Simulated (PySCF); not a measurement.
A species of formula C6H8S has this rotational fingerprint, computed with PBE0-D3(BJ)/def2-SVP geometry optimisation, gas phase (PySCF):

```
Rotational constants : A = 5558, B = 1399, C = 1218 MHz
Dipole components    : |μa| = 0.79 D, |μb| = 0.23 D, |μc| = 0.08 D
Inertial defect      : -36.97 u·Å²
κ                    : -0.92
```

Task: Which structure is it? (One computed conformer of each.)
A. 2,3-dimethylthiophene (`Cc1ccsc1C`)
B. `[CH3:1][CH2:2][c:3]1[cH:4][cH:5][s:6][cH:7]1` with C1–C2–C3–C4 74° (3-ethylthiophene)
C. `[CH:1]#[C:2][C@@H:3]1[CH2:4][CH2:5][S:6][CH2:7]1` with C2–C3–C4–C5 -174°, C3–C4–C5–S6 36°, C4–C5–S6–C7 -11°, C5–S6–C7–C3 -16°
D. `[CH2:1]=[CH:2][C:3](=[CH2:4])[C:5]([CH3:6])=[S:7]` with C1–C2–C3–C4 176°, C2–C3–C5–C6 127°

Result: B. It is CCc1ccsc1, a near-prolate asymmetric top, point group C1. The candidates at the same level (rigid rotor, commonest isotopes):

```json
{"SMILES": "CCc1ccsc1", "A (MHz)": "5558", "B (MHz)": "1399", "C (MHz)": "1218", "μa (D)": "0.79", "μb (D)": "0.23", "μc (D)": "0.08", "Δ (u·Å²)": "-36.97", "point group": "C1", "rotor": "near-prolate asymmetric top"}
{"SMILES": "C#C[C@@H]1CCSC1", "A (MHz)": "5416", "B (MHz)": "1388", "C (MHz)": "1158", "μa (D)": "1.04", "μb (D)": "1.06", "μc (D)": "0.11", "Δ (u·Å²)": "-21.16", "point group": "C1", "rotor": "asymmetric top"}
{"SMILES": "C=CC(=C)C(C)=S", "A (MHz)": "2567", "B (MHz)": "1985", "C (MHz)": "1350", "μa (D)": "1.22", "μb (D)": "1.93", "μc (D)": "0.94", "Δ (u·Å²)": "-77.02", "point group": "C1", "rotor": "asymmetric top"}
{"SMILES": "Cc1ccsc1C", "A (MHz)": "3197", "B (MHz)": "2370", "C (MHz)": "1385", "μa (D)": "0.95", "μb (D)": "0.04", "μc (D)": "0.04", "Δ (u·Å²)": "-6.35", "point group": "–", "rotor": "asymmetric top"}
```

`Cc1ccsc1C` has B 69 % too high; `C#C[C@@H]1CCSC1` has C 5 % too low; `C=CC(=C)C(C)=S` has A 54 % too low. No structure here is proved a minimum.

Cost: 4 timed runs behind this (PBE0-D3(BJ)/def2-SVP geometry optimisation; inputs of 15 atoms) took 33 s to 2.3 min of wall time each, on one thread of Intel Xeon Platinum 8259CL or Intel Xeon at 2.5 GHz (where recorded). Some hosts were shared with other jobs, which can slow a run.
